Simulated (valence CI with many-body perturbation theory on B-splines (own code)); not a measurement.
**E1 line list for At LV**

Computed by configuration interaction combined with many-body perturbation theory (CI+MBPT): three valence electrons over a frozen Dirac-Fock core [Ar] 3d10, radial functions for each j: 11 s, 11 p, 10 d, 8 f, 5 g, 2 h, with the one-electron correlation potential Σ1, the two-electron term Σ2, the three-electron term Σ3, Breit, model QED; selected CI, second order for the rest, scaled by the run's own slope (own B-spline code, finite nucleus).

The last digits are not significant, and no measured levels were compared; by estimate large intervals hold to a few tenths of a per cent, small ones and those within an open d or f shell to about a per cent.

Lines 101 to 150 of 568 in falling wavelength, among levels below 1233.1 eV, chosen from the strongest by gf and those to the six lowest levels. Wavelengths and rates use the calculated energies. Electric multipoles are in the length gauge, E1 and E2 with the static RPA response of the core. Weak lines are less certain than strong ones. Lines between different terms over intervals too small for the method are left out, as are lines whose strength nearly cancels. Where a level lies close to another of its J and parity, the split of strength between their lines is uncertain. The highest levels of a list are the least certain.

Levels are named by their leading jj configuration (3d3/2^4 stands for four electrons in 3d with j = 3/2), which in mixed levels can hold well under half, so a name can repeat and another be missing. Letters in brackets count levels of one name in rising energy.

| λ vac (nm) | Upper | Lower | A (s⁻¹) | S (a.u.) with core polarisation | S without |
| --- | --- | --- | --- | --- | --- |
| 5.560 | (4s 4d3/2 4f7/2) J=9/2 [b] | (4s 4d3/2 4d5/2) J=7/2 [b] | 1.87e+11 | 1.59e-01 | 1.66e-01 |
| 5.559 | (4s 4p3/2 4f7/2) J=5/2 [a] | (4s 4p3/2 4d5/2) J=5/2 [a] | 9.03e+10 | 4.59e-02 | 4.81e-02 |
| 5.533 | (4p1/2 4p3/2 4f7/2) J=5/2 [a] | (4p1/2 4p3/2 4d5/2) J=3/2 [a] | 2.97e+11 | 1.49e-01 | 1.56e-01 |
| 5.520 | (4p1/2 4p3/2 4f7/2) J=7/2 [a] | (4p1/2 4p3/2 4d5/2) J=7/2 [a] | 8.75e+10 | 5.81e-02 | 6.08e-02 |
| 5.519 | (4s 4d3/2 4f7/2) J=9/2 [a] | (4s 4d3/2 4d5/2) J=7/2 [a] | 2.13e+11 | 1.77e-01 | 1.85e-01 |
| 5.516 | (4s 4d3/2 4f7/2) J=11/2 | (4s 4d3/2 4d5/2) J=9/2 | 1.92e+11 | 1.90e-01 | 1.99e-01 |
| 5.507 | (4s 4d5/2 4f7/2) J=11/2 | (4s 4p3/2 4f7/2) J=9/2 [b] | 4.52e+11 | 4.47e-01 | 4.69e-01 |
| 5.494 | (4p1/2 4d3/2 4d5/2) J=7/2 [a] | (4p1/2 4p3/2 4d3/2) J=7/2 | 7.21e+10 | 4.72e-02 | 4.94e-02 |
| 5.491 | (4s 4d5/2 4f7/2) J=7/2 | (4s 4p3/2 4f7/2) J=7/2 [b] | 1.26e+11 | 8.26e-02 | 8.65e-02 |
| 5.475 | (4s 4p3/2 4f7/2) J=3/2 | (4s 4p3/2 4d5/2) J=3/2 [a] | 2.06e+11 | 6.67e-02 | 6.98e-02 |
| 5.451 | (4p1/2 4p3/2 4f7/2) J=9/2 [b] | (4p1/2 4p3/2 4d5/2) J=9/2 | 1.52e+11 | 1.22e-01 | 1.28e-01 |
| 5.447 | (4s 4d5/2 4f5/2) J=7/2 [b] | (4s 4p3/2 4f5/2) J=5/2 | 1.33e+11 | 8.47e-02 | 8.88e-02 |
| 5.444 | (4p1/2 4p3/2 4f7/2) J=11/2 | (4p1/2 4p3/2 4d5/2) J=9/2 | 3.09e+11 | 2.96e-01 | 3.09e-01 |
| 5.442 | (4s 4d5/2^2) J=5/2 | (4s 4p3/2 4d5/2) J=3/2 [b] | 4.18e+11 | 2.00e-01 | 2.09e-01 |
| 5.435 | (4s 4d3/2 4d5/2) J=5/2 [c] | (4s 4p3/2 4d3/2) J=5/2 [b] | 8.61e+10 | 4.10e-02 | 4.30e-02 |
| 5.432 | (4s 4p3/2 4f7/2) J=9/2 [a] | (4s 4p3/2 4d5/2) J=9/2 | 7.17e+10 | 5.67e-02 | 5.94e-02 |
| 5.420 | (4p1/2 4d3/2 4d5/2) J=9/2 | (4p1/2 4p3/2 4d3/2) J=7/2 | 9.54e+10 | 7.50e-02 | 7.87e-02 |
| 5.419 | (4s 4d5/2^2) J=3/2 | (4s 4p3/2 4d5/2) J=5/2 [b] | 1.29e+11 | 4.06e-02 | 4.26e-02 |
| 5.416 | (4s 4d5/2 4f5/2) J=5/2 [b] | (4s 4p3/2 4f5/2) J=3/2 [c] | 1.75e+11 | 8.22e-02 | 8.63e-02 |
| 5.414 | (4p1/2 4p3/2 4f7/2) J=9/2 [a] | (4p1/2 4p3/2 4d5/2) J=7/2 [a] | 3.70e+11 | 2.90e-01 | 3.03e-01 |
| 5.395 | (4s 4p3/2 4f5/2) J=5/2 | (4s 4p3/2 4d5/2) J=5/2 [a] | 1.16e+11 | 5.39e-02 | 5.66e-02 |
| 5.388 | (4s 4d5/2 4f5/2) J=3/2 [b] | (4s 4p3/2 4f5/2) J=3/2 [c] | 1.82e+11 | 5.63e-02 | 5.91e-02 |
| 5.380 | (4s 4d5/2 4f7/2) J=7/2 | (4s 4p3/2 4f5/2) J=7/2 [b] | 6.36e+10 | 3.91e-02 | 4.11e-02 |
| 5.379 | (4p1/2 4d5/2^2) J=3/2 | (4p1/2 4p3/2 4d5/2) J=1/2 | 4.64e+11 | 1.43e-01 | 1.50e-01 |
| 5.372 | (4p1/2 4p3/2 4f7/2) J=5/2 [b] | (4p1/2 4p3/2 4d5/2) J=5/2 [a] | 3.03e+11 | 1.39e-01 | 1.46e-01 |
| 5.371 | (4p1/2 4d5/2^2) J=5/2 | (4p1/2 4p3/2 4d5/2) J=3/2 [b] | 4.11e+11 | 1.88e-01 | 1.97e-01 |
| 5.367 | (4s 4d5/2 4f5/2) J=5/2 [b] | (4s 4p3/2 4f5/2) J=5/2 | 1.68e+11 | 7.71e-02 | 8.09e-02 |
| 5.363 | (4p1/2 4d5/2^2) J=3/2 | (4p1/2 4p3/2 4d5/2) J=3/2 [b] | 1.24e+11 | 3.77e-02 | 3.95e-02 |
| 5.360 | (4p1/2 4p3/2 4f7/2) J=3/2 | (4p1/2 4p3/2 4d5/2) J=3/2 [a] | 3.01e+11 | 9.15e-02 | 9.59e-02 |
| 5.356 | (4p1/2 4p3/2 4f7/2) J=9/2 [b] | (4p1/2 4p3/2 4d5/2) J=7/2 [a] | 6.90e+10 | 5.24e-02 | 5.49e-02 |
| 5.348 | (4s 4p3/2 4f7/2) J=11/2 | (4s 4p3/2 4d5/2) J=9/2 | 4.04e+11 | 3.66e-01 | 3.82e-01 |
| 5.345 | (4s 4d5/2^2) J=7/2 | (4s 4p3/2 4d5/2) J=5/2 [b] | 1.09e+12 | 6.59e-01 | 6.91e-01 |
| 5.343 | (4p1/2 4p3/2 4d5/2) J=3/2 [a] | (4p1/2 4p3/2^2) J=3/2 | 2.45e+11 | 7.37e-02 | 7.73e-02 |
| 5.343 | (4s 4d5/2 4f5/2) J=11/2 | (4s 4p3/2 4f5/2) J=9/2 | 4.74e+11 | 4.28e-01 | 4.48e-01 |
| 5.342 | (4s 4d3/2 4d5/2) J=7/2 [a] | (4s 4p3/2 4d3/2) J=7/2 | 6.87e+10 | 4.14e-02 | 4.33e-02 |
| 5.338 | (4p1/2 4p3/2 4d5/2) J=5/2 [a] | (4p1/2 4p3/2^2) J=5/2 | 2.34e+11 | 1.06e-01 | 1.11e-01 |
| 5.327 | (4s 4p3/2 4f7/2) J=9/2 [b] | (4s 4p3/2 4d5/2) J=7/2 [a] | 3.47e+11 | 2.59e-01 | 2.71e-01 |
| 5.324 | (4p1/2 4d3/2 4d5/2) J=5/2 [b] | (4p1/2 4p3/2 4d3/2) J=3/2 [b] | 1.02e+11 | 4.54e-02 | 4.76e-02 |
| 5.323 | (4s 4d5/2^2) J=3/2 | (4s 4p3/2 4d5/2) J=3/2 [b] | 2.72e+11 | 8.10e-02 | 8.51e-02 |
| 5.311 | (4s 4d5/2^2) J=9/2 | (4s 4p3/2 4d5/2) J=7/2 [b] | 5.82e+11 | 4.30e-01 | 4.51e-01 |
| 5.306 | (4s 4d3/2 4d5/2) J=1/2 | (4s 4p3/2 4d3/2) J=1/2 [b] | 3.78e+11 | 5.57e-02 | 5.85e-02 |
| 5.300 | (4s 4d5/2 4f7/2) J=9/2 | (4s 4p3/2 4f5/2) J=9/2 | 2.09e+11 | 1.54e-01 | 1.61e-01 |
| 5.299 | (4p1/2 4d5/2^2) J=9/2 | (4p1/2 4p3/2 4d5/2) J=7/2 [b] | 9.64e+11 | 7.08e-01 | 7.42e-01 |
| 5.297 | (4p1/2 4p3/2 4f5/2) J=7/2 [b] | (4p1/2 4p3/2 4d5/2) J=7/2 [a] | 7.05e+10 | 4.13e-02 | 4.34e-02 |
| 5.296 | (4s 4p3/2 4f5/2) J=7/2 [b] | (4s 4p3/2 4d5/2) J=5/2 [a] | 6.81e+10 | 3.99e-02 | 4.18e-02 |
| 5.294 | (4s 4p1/2 4d5/2) J=5/2 [a] | (4s 4p1/2 4p3/2) J=5/2 | 1.88e+10 | 8.28e-03 | 8.70e-03 |
| 5.294 | (4s 4p1/2 4d5/2) J=3/2 | (4s 4p1/2 4p3/2) J=1/2 | 3.71e+11 | 1.09e-01 | 1.14e-01 |
| 5.290 | (4s 4p3/2 4f7/2) J=5/2 [b] | (4s 4p3/2 4d5/2) J=3/2 [a] | 1.54e+11 | 6.74e-02 | 7.06e-02 |
| 5.290 | (4s 4d5/2 4f5/2) J=7/2 [b] | (4s 4p3/2 4f7/2) J=5/2 [a] | 2.39e+11 | 1.40e-01 | 1.46e-01 |
| 5.287 | (4s 4p1/2 4d5/2) J=5/2 [b] | (4s 4p1/2 4p3/2) J=3/2 [b] | 3.47e+11 | 1.52e-01 | 1.59e-01 |

Cost: the run behind this took 76 s (wall time) on one thread of Arm Neoverse V2. The host was shared with other jobs.
